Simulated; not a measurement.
`[CH3][Sn]([F])([F])[Br]` + H–F → `[F][Sn]([F])([F])[Br]` + CH₄ at 700 K and 1 bar (ligand exchange at the Sn–C bond).

Isolated molecules relaxed with PBE0-D4/def2-TZVP; ΔE leaves out vibrations. CCSD(T)/CBS is the MP2 limit (def2-TZVPP, def2-QZVPP) plus CCSD(T) − MP2 in def2-TZVPP, frozen cores. This one scheme is used for every species. Elements past krypton have def2 core potentials. For Br, Sn outer-core shells are correlated without core-valence functions, which leaves a few kJ/mol of doubt a bond. Scalar relativity is left out up to krypton.

| species | CCSD(T)/CBS energy (Eh) | H − E (kJ/mol) | S (J/(mol·K)) |
| --- | --- | --- | --- |
| `[CH3][Sn]([F])([F])[Br]` | -3026.91793 | 182.8 | 503.0 |
| H–F | -100.39570 | 45.2 | 198.5 |
| `[F][Sn]([F])([F])[Br]` | -3086.86202 | 78.7 | 442.8 |
| CH₄ | -40.46206 | 145.9 | 224.0 |

H − E and S are ideal-gas, rigid-rotor, harmonic terms from PBE0-D4/def2-TZVP. 1 Eh = 2625.50 kJ/mol, R = 8.31446 J/(mol·K).

Question: By hand: ΔE, ΔH, ΔS and ΔG.

Answer: ΔE = (-3086.86202) + (-40.46206) − (-3026.91793) − (-100.39570) = -0.01045 Eh = -27.4 kJ/mol. Δ(H − E) = 78.7 + 145.9 − 182.8 − 45.2 = -3.4, so ΔH = -30.8 kJ/mol. ΔS = 442.8 + 224.0 − 503.0 − 198.5 = -34.7 J/(mol·K). ΔG = -30.8 − 700 × (-34.7)/1000 = -6.5 kJ/mol.

Question: By hand: the equilibrium constant, and the temperature at which ΔG would vanish if ΔH and ΔS stayed fixed.

Answer: log₁₀ K = −ΔG/(RT ln 10) = 0.5. ΔG = 0 at ΔH/ΔS = 888 K.

TΔS isn't small against ΔH here. A doubt of 5 kJ/mol in ΔE shifts log₁₀ K by 0.4 here. Modes under 60 cm⁻¹, often nearly free rotors, make the harmonic entropy too high. These are equilibria of isolated gas molecules and say nothing of rates. Largest T1 diagnostic: 0.013 (customary marks: 0.02 for closed shells, 0.045 for open ones).

Wall times of runs on species here (2 to 8 atoms): PBE0-D4/def2-TZVPP single point (4 runs), 0.15 to 3.4 s each on 2 to 4 threads; PBE0-D4/def2-TZVP relaxation (4 runs), 0.76 to 25 s each on 2 to 4 threads; MP2/def2-QZVPP single point (2 runs), 13 to 22 s each on 4 threads; CCSD(T)/def2-TZVPP single point (4 runs), 0.25 s to 5.5 min each on 2 to 4 threads. They ran on Arm Neoverse V1 or Arm Neoverse V2 (where recorded). Some hosts were shared, and the program was a development build.
